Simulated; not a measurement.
All-electron atom: Pa XXXI in [Kr] 4d10 4f14 5s1.

Method: scalar-relativistic Kohn-Sham, SCAN, spin-polarised, spherical densities, finite nucleus; open shells are filled with parallel spins first (spin-orbit coupling, left out, can overturn this in heavy ions); meta-GGA in the generalised Kohn-Sham scheme; Fermi nuclear charge, rms radius 5.6995 fm; computed with a radial shooting solver on a logarithmic mesh with Libxc functionals.

Energy parts (Ry):
total: -53582.0113
kinetic: 62774.7087
electron-nucleus: -131461.4053
Hartree: 15967.7351
exchange-correlation: -863.0498

Orbitals (lengths in bohr, moments of r in powers of bohr):
| orbital | occ. | eigenvalue (Ry) | <r^4> | <1/r> |
|---|---|---|---|---|
| 1s up | 1 | -8370.760 | 2.078e-07 | 120.2 |
| 1s down | 1 | -8370.714 | 2.078e-07 | 120.2 |
| 2s up | 1 | -1612.628 | 0.00002853 | 28.37 |
| 2s down | 1 | -1612.600 | 0.00002853 | 28.37 |
| 2p up | 3 | -1355.761 | 0.00002568 | 23.83 |
| 2p down | 3 | -1355.730 | 0.00002568 | 23.83 |
| 3s up | 1 | -452.3616 | 0.001001 | 10.49 |
| 3s down | 1 | -452.3449 | 0.001001 | 10.49 |
| 3p up | 3 | -380.4603 | 0.001183 | 9.206 |
| 3p down | 3 | -380.4406 | 0.001183 | 9.205 |
| 3d up | 5 | -316.9099 | 0.0009120 | 8.546 |
| 3d down | 5 | -316.8824 | 0.0009119 | 8.546 |
| 4s up | 1 | -158.9631 | 0.01968 | 4.597 |
| 4s down | 1 | -158.9246 | 0.01966 | 4.596 |
| 4p up | 3 | -135.1173 | 0.02652 | 4.079 |
| 4p down | 3 | -135.0794 | 0.02643 | 4.079 |
| 4d up | 5 | -110.6657 | 0.03204 | 3.708 |
| 4d down | 5 | -110.6108 | 0.03183 | 3.711 |
| 4f up | 7 | -84.85367 | 0.03282 | 3.395 |
| 4f down | 7 | -84.78544 | 0.03248 | 3.399 |
| 5s up | 1 | -75.47881 | 0.2502 | 2.282 |

The highest occupied level is 5s up at -1026.9 eV. The spin density at the nucleus is 8040 e/bohr^3 (1s 22, 2s 8, 3s 19, 4s 20, 5s 7971). The electron density at the nucleus is 6.29e+06 e/bohr^3 (large components only). Summed over all electrons, <r^2> = 5.354 bohr^2, which gives a Langevin (diamagnetic) susceptibility term of -4.24 x 10^-6 cm^3/mol. For comparison, the ionisation energy in NIST's Atomic Spectra Database is 1060 eV (theoretical). In exact Kohn-Sham theory the highest level is minus the ionisation energy, but local and semilocal functionals leave it too shallow, through self-interaction and a potential that decays too fast; potentials with the right tail come closer.

Empty levels of this run are not shown, since the potential may be unsettled where no density lies.

Timing: the calculation behind this took 0.18 s (wall time) on one thread (processor not recorded).
